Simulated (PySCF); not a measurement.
PySCF input (M06-L/def2-TZVPD):

```python
from pyscf import gto, scf, dft

mol = gto.M(
    atom='''
    S    -1.25753170   -0.39590933   -0.07971616
    S     0.73035807   -0.20710780    0.18359427
    O     1.23376538    1.09580058   -0.14400845
    H    -1.43534504    0.88186946   -0.50998220
    ''',
    basis='def2-tzvpd',
    charge=1,
    spin=0,
    verbose=4,
)

mf = dft.RKS(mol, xc='m06l').density_fit(auxbasis='def2-universal-jkfit')
mf.grids.level = 4
mf.conv_tol = 1e-9
mf.max_cycle = 100
mf.max_memory = 1500
mf.kernel()
if not mf.converged:
    mf = mf.newton()
    mf.kernel(mf.make_rdm1())
mf.analyze()
```

Output:

```
PySCF version 2.14.0

[INPUT] verbose = 4
[INPUT] num. atoms = 4
[INPUT] num. electrons = 40
[INPUT] charge = 1
[INPUT] spin (= nelec alpha-beta = 2S) = 0
[INPUT] symmetry False subgroup None
[INPUT] Mole.unit = angstrom
[INPUT] Symbol           X                Y                Z      unit          X                Y                Z       unit  Magmom
[INPUT]  1 S     -1.257531700000  -0.395909330000  -0.079716160000 AA   -2.376390505959  -0.748160203860  -0.150641710102 Bohr   0.0
[INPUT]  2 S      0.730358070000  -0.207107800000   0.183594270000 AA    1.380176725166  -0.391377020261   0.346942888339 Bohr   0.0
[INPUT]  3 O      1.233765380000   1.095800580000  -0.144008450000 AA    2.331478670170   2.070762983340  -0.272136530123 Bohr   0.0
[INPUT]  4 H     -1.435345040000   0.881869460000  -0.509982200000 AA   -2.712409019853   1.666491757018  -0.963726686403 Bohr   0.0

nuclear repulsion = 148.943378873218
number of shells = 51
number of NR pGTOs = 210
number of NR cGTOs = 141
basis = def2-tzvpd
ecp = {}

******** <class 'pyscf.df.df_jk.DFRKS'> ********
method = DFRKS
initial guess = minao
damping factor = 0
level_shift factor = 0
DIIS = <class 'pyscf.scf.diis.CDIIS'>
diis_start_cycle = 1
diis_space = 8
diis_damp = 0
SCF conv_tol = 1e-09
SCF conv_tol_grad = None
SCF max_cycles = 100
direct_scf = False
XC library pyscf.dft.libxc version 7.1.2
    S. Lehtola, C. Steigemann, M. J. T. Oliveira, and M. A. L. Marques,  SoftwareX 7, 1–5 (2018)
XC functionals = m06l
    Y. Zhao and D. G. Truhlar,  J. Chem. Phys. 125, 194101 (2006)
    Y. Zhao and D. G. Truhlar,  J. Chem. Phys. 125, 194101 (2006)
    Y. Zhao and D. G. Truhlar,  Theor. Chem. Acc. 120, 215 (2008)
radial grids:
    Treutler-Ahlrichs [JCP 102, 346 (1995); DOI:10.1063/1.469408] (M4) radial grids

becke partition: Becke, JCP 88, 2547 (1988); DOI:10.1063/1.454033
pruning grids: <function nwchem_prune>
grids dens level: 4
symmetrized grids: False
atomic radii adjust function: <function treutler_atomic_radii_adjust>
small_rho_cutoff = 0
Set gradient conv threshold to 3.16228e-05
Initial guess from minao.
tot grids = 101352
init E= -872.719540998063
  HOMO = -0.324218505709561  LUMO = -0.199208719810514  gap/eV = 3.40169
cycle= 1 E= -871.74912299057  delta_E= 0.97  |g|= 0.85  |ddm|= 1.98
  HOMO = -0.458503888574057  LUMO = -0.360406427933525  gap/eV = 2.66937
cycle= 2 E= -869.047159835664  delta_E=  2.7  |g|= 3.24  |ddm|= 2.58
  HOMO = -0.550916601896782  LUMO = -0.448728543313095  gap/eV = 2.78068
cycle= 3 E= -871.799843221739  delta_E= -2.75  |g|= 0.557  |ddm|= 2.34
[...]
cycle= 13 E= -871.904852469521  delta_E= -5.46e-12  |g|= 5.62e-06  |ddm|= 1.45e-05
  HOMO = -0.53353333181361  LUMO = -0.429710107412085  gap/eV = 2.82517
Extra cycle  E= -871.904852469362  delta_E= 1.59e-10  |g|= 2.33e-05  |ddm|= 2.43e-05
converged SCF energy = -871.904852469362
**** SCF Summaries ****
Total Energy =                        -871.904852469361686
Nuclear Repulsion Energy =             148.943378873217569
One-electron Energy =                -1488.763976699274508
Two-electron Energy =                  467.915745356695311
Two-electron Coulomb Energy =          527.971009069246520
DFT Exchange-Correlation Energy =      -60.055263712551223
HOMO-LUMO gap [eV] =                     2.825173837030984
**** MO energy ****
MO #1   energy= -88.939564422049   occ= 2
MO #2   energy= -88.8481547364027  occ= 2
MO #3   energy= -19.2863934506983  occ= 2
MO #4   energy= -8.28783311408956  occ= 2
MO #5   energy= -8.20813251298674  occ= 2
MO #6   energy= -6.19771146894138  occ= 2
MO #7   energy= -6.19723414661511  occ= 2
MO #8   energy= -6.19174818116215  occ= 2
MO #9   energy= -6.11798563136645  occ= 2
MO #10  energy= -6.11387059553144  occ= 2
MO #11  energy= -6.11295295244364  occ= 2
MO #12  energy= -1.33072071127581  occ= 2
MO #13  energy= -1.03781870524977  occ= 2
MO #14  energy= -0.869544873908232 occ= 2
MO #15  energy= -0.708553423594142 occ= 2
MO #16  energy= -0.676694650786432 occ= 2
MO #17  energy= -0.676487236533947 occ= 2
MO #18  energy= -0.624264254785317 occ= 2
MO #19  energy= -0.545527804648665 occ= 2
MO #20  energy= -0.53353333181361  occ= 2
MO #21  energy= -0.429710107412085 occ= 0
MO #22  energy= -0.312557399077614 occ= 0
MO #23  energy= -0.27662869975227  occ= 0
MO #24  energy= -0.205798611732121 occ= 0
MO #25  energy= -0.134987131983367 occ= 0
MO #26  energy= -0.116253936445589 occ= 0
MO #27  energy= -0.11553217855974  occ= 0
MO #28  energy= -0.103978874210313 occ= 0
MO #29  energy= -0.102955665516854 occ= 0
MO #30  energy= -0.0981398414147298 occ= 0
MO #31  energy= -0.0841500372189189 occ= 0
MO #32  energy= -0.0673198725279662 occ= 0
MO #33  energy= -0.0655911284944399 occ= 0
MO #34  energy= -0.060890200231732 occ= 0
MO #35  energy= -0.027556468407105 occ= 0
MO #36  energy= -0.00777073856465363 occ= 0
MO #37  energy= 0.000191017091078577 occ= 0
MO #38  energy= 0.00711675185254801 occ= 0
MO #39  energy= 0.0178920295590325 occ= 0
MO #40  energy= 0.0334831550378924 occ= 0
MO #41  energy= 0.056443720946273  occ= 0
MO #42  energy= 0.0634558212505668 occ= 0
MO #43  energy= 0.0855394646479513 occ= 0
MO #44  energy= 0.0861678525708676 occ= 0
MO #45  energy= 0.0886648870215702 occ= 0
MO #46  energy= 0.108259536450823  occ= 0
MO #47  energy= 0.118750957324883  occ= 0
MO #48  energy= 0.132416639656109  occ= 0
MO #49  energy= 0.168337592508615  occ= 0
MO #50  energy= 0.177478966155748  occ= 0
MO #51  energy= 0.183771705374697  occ= 0
MO #52  energy= 0.196654938695557  occ= 0
MO #53  energy= 0.210904782832029  occ= 0
MO #54  energy= 0.219232864537589  occ= 0
MO #55  energy= 0.233052669566322  occ= 0
MO #56  energy= 0.239411663833143  occ= 0
MO #57  energy= 0.24960910848174   occ= 0
MO #58  energy= 0.258221559659577  occ= 0
MO #59  energy= 0.287777303593841  occ= 0
MO #60  energy= 0.308210940511067  occ= 0
MO #61  energy= 0.328199290704302  occ= 0
MO #62  energy= 0.32993906453075   occ= 0
MO #63  energy= 0.369356935237295  occ= 0
MO #64  energy= 0.373790644830759  occ= 0
MO #65  energy= 0.385731418788275  occ= 0
MO #66  energy= 0.399494797073924  occ= 0
MO #67  energy= 0.404968341218324  occ= 0
MO #68  energy= 0.440160144704882  occ= 0
MO #69  energy= 0.457749554786167  occ= 0
MO #70  energy= 0.527375801610363  occ= 0
MO #71  energy= 0.561152312325848  occ= 0
MO #72  energy= 0.604009610543307  occ= 0
MO #73  energy= 0.650201022442072  occ= 0
MO #74  energy= 0.662870898569937  occ= 0
MO #75  energy= 0.689252750928434  occ= 0
MO #76  energy= 0.778768309903597  occ= 0
MO #77  energy= 0.916350953709042  occ= 0
MO #78  energy= 1.12920398805122   occ= 0
MO #79  energy= 1.1535306338555    occ= 0
MO #80  energy= 1.18385525595051   occ= 0
MO #81  energy= 1.21421047204962   occ= 0
MO #82  energy= 1.21669050411484   occ= 0
MO #83  energy= 1.24555900476139   occ= 0
MO #84  energy= 1.28280927379167   occ= 0
MO #85  energy= 1.28654575404265   occ= 0
MO #86  energy= 1.3034473792395    occ= 0
MO #87  energy= 1.32340512288207   occ= 0
MO #88  energy= 1.35380674897387   occ= 0
MO #89  energy= 1.37047144293525   occ= 0
MO #90  energy= 1.37479643655915   occ= 0
MO #91  energy= 1.3907378701171    occ= 0
MO #92  energy= 1.42051348282265   occ= 0
MO #93  energy= 1.45560078532218   occ= 0
MO #94  energy= 1.51751181014877   occ= 0
MO #95  energy= 1.51984609850308   occ= 0
MO #96  energy= 1.55517760846805   occ= 0
MO #97  energy= 1.61520064215376   occ= 0
MO #98  energy= 1.64684557852647   occ= 0
MO #99  energy= 1.67640726382602   occ= 0
MO #100 energy= 1.72972951937621   occ= 0
MO #101 energy= 1.73806048545491   occ= 0
MO #102 energy= 1.75670427150532   occ= 0
MO #103 energy= 1.78812723431778   occ= 0
MO #104 energy= 1.82852551244516   occ= 0
MO #105 energy= 1.89866015890025   occ= 0
MO #106 energy= 1.98051280965555   occ= 0
MO #107 energy= 2.03470862305706   occ= 0
[...]
```

It need not be the lowest isomer of its formula.
